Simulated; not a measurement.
The gradient vanishes at this geometry of [SnH3]+ (point group D3h).

```xyz
4

Sn     0.0001    -0.0001     0.0002
H      0.6922    -0.4608     1.4850
H     -0.4245     1.6251    -0.2732
H     -0.2677    -1.1642    -1.2120
```
Charge +1, spin multiplicity 1.

Is this stationary point a minimum or a saddle point for PBE/def2-TZVP with def2 ECPs, unrestricted as run? Give the evidence from the Hessian.

Minimum. Harmonic wavenumbers (cm⁻¹): 650, 650, 651, 1907, 1972, 1973. No other multiplicity that converged ends lower. At this point <S²> = 0.00. Spin–orbit coupling is left out, which matters for heavy atoms.
